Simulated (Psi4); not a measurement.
Someone meant to run HF/6-31G in Psi4 on H9NSi3, charge +1, doublet, at a GFN2-xTB geometry (a state made from the parent by changing its charge; the spin is typed, not shown lowest).

The Psi4 input:
```
memory 2 GB

molecule mol {
1 2
Si    0.271109    1.684408    0.471366
N    -0.009440   -0.003682   -0.005913
Si   -1.641802   -0.539153   -0.459355
Si    1.342234   -1.156536   -0.030149
H    -1.014504    2.364339    0.411211
H     0.857386    1.564533    1.810033
H     1.268925    2.144195   -0.500486
H    -1.991107    0.352182   -1.570486
H    -1.548433   -1.951545   -0.799185
H    -2.439167   -0.231635    0.732508
H     0.904305   -2.203464    0.899247
H     1.343522   -1.646979   -1.412096
H     2.534140   -0.425295    0.374025
units bohr
}

set {
  basis 6-31g
  reference uhf
}

energy('scf')
print_variables()
```

What the program printed (banner, timings and long lists left out):

```
   => Loading Basis Set <=

    Name: 6-31G
    Role: ORBITAL
    Keyword: BASIS

         ---------------------------------------------------------
                                   SCF
               by Justin Turney, Rob Parrish, Andy Simmonett
                          and Daniel G. A. Smith
                              UHF Reference
         ---------------------------------------------------------

  ==> Geometry <==

    Molecular point group: c1
    Full point group: C1

    Geometry (in Bohr), charge = 1, multiplicity = 2:

       Center              X                  Y                   Z               Mass
    ------------   -----------------  -----------------  -----------------  -----------------
         SI           0.280585088104     1.688156443444     0.477402271123    27.976926534650
         N            0.000036088104     0.000066443444     0.000123271123    14.003074004430
         SI          -1.632325911896    -0.535404556556    -0.453318728877    27.976926534650
         SI           1.351710088104    -1.152787556556    -0.024112728877    27.976926534650
         H           -1.005027911896     2.368087443444     0.417247271123     1.007825032230
         H            0.866862088104     1.568281443444     1.816069271123     1.007825032230
         H            1.278401088104     2.147943443444    -0.494449728877     1.007825032230
         H           -1.981630911896     0.355930443444    -1.564449728877     1.007825032230
         H           -1.538956911896    -1.947796556556    -0.793148728877     1.007825032230
         H           -2.429690911896    -0.227886556556     0.738544271123     1.007825032230
         H            0.913781088104    -2.199715556556     0.905283271123     1.007825032230
         H            1.352998088104    -1.643230556556    -1.406059728877     1.007825032230
         H            2.543616088104    -0.421546556556     0.380061271123     1.007825032230

  Running in c1 symmetry.

  Rotational constants: A =      0.36089  B =      0.36089  C =      0.19054 [cm^-1]
  Rotational constants: A =  10819.34802  B =  10819.22818  C =   5712.21377 [MHz]
  Nuclear repulsion =  547.455784519682993

  Charge       = 1
  Multiplicity = 2
  Electrons    = 57
  Nalpha       = 29
  Nbeta        = 28

  ==> Algorithm <==

  SCF Algorithm Type is DF.
  DIIS enabled.
  MOM disabled.
  Fractional occupation disabled.
  Guess Type is SAD.
  Energy threshold   = 1.00e-06
  Density threshold  = 1.00e-06
[...]
   @DF-UHF iter   9:  -914.70080069438075   -4.23668e-08   1.02370e-06 DIIS
   @DF-UHF iter  10:  -914.70080074744510   -5.30644e-08   7.40058e-07 DIIS
  Energy and wave function converged.

  ==> Post-Iterations <==

   @Spin Contamination Metric:   2.305080271E-02
   @S^2 Expected:                7.500000000E-01
   @S^2 Observed:                7.730508027E-01
   @S   Expected:                5.000000000E-01
   @S   Observed:                5.000000000E-01

    Orbital Energies [Eh]
    ---------------------

    Alpha Occupied:

[...]
    Alpha Virtual:

[...]
      66A      4.297312

    Beta Occupied:

[...]
      28A     -0.721419

    Beta Virtual:

[...]
    Final Occupation by Irrep:
              A
    DOCC [    28 ]
    SOCC [     1 ]
    NA   [    29 ]
    NB   [    28 ]

  @DF-UHF Final Energy:  -914.70080074744510

   => Energetics <=

    Nuclear Repulsion Energy =            547.4557845196829931
    One-Electron Energy =               -2328.8774474038355038
    Two-Electron Energy =                 866.7208621367074102
    Total Energy =                       -914.7008007474451006

  UHF NO Occupations:
  HONO-2 :   27  A 1.9956428
  HONO-1 :   28  A 1.9956324
  HONO-0 :   29  A 1.0000000
  LUNO+0 :   30  A 0.0043676
  LUNO+1 :   31  A 0.0043572
  LUNO+2 :   32  A 0.0006077
  LUNO+3 :   33  A 0.0005719

Computation Completed

Properties will be evaluated at   0.000000,   0.000000,   0.000000 [a0]

Properties computed using the SCF density matrix

 Multipole Moments:

 ------------------------------------------------------------------------------------
     Multipole            Electronic (a.u.)      Nuclear  (a.u.)        Total (a.u.)
 ------------------------------------------------------------------------------------

 L = 1.  Multiply by 2.5417464519 to convert [e a0] to [Debye]
 Dipole X            :         -0.0007892            0.0001741           -0.0006151
 Dipole Y            :         -0.0027890            0.0000327           -0.0027563
 Dipole Z            :          0.0057653           -0.0004483            0.0053170
 Magnitude           :                                                    0.0060204

 ------------------------------------------------------------------------------------

  Variable Map:
  ----------------------------------------------------------------------------
[...]
  Array Variable Map:
  ----------------------------------------------------------------------------
[...]
[...]
```

Question: Find the mistake and give the fix.

Answer: Units bohr was typed over coordinates in ångström. The run ends without an error, but with the wrong result: -914.70080 Eh against -926.01900 Eh for the correct input (11.32 Eh). Signs: nuclear repulsion 547.46 Eh in place of 289.70 Eh; <S^2> 0.77 in place of 0.76. Mend: drop the line.
```diff
-units bohr
 }
```
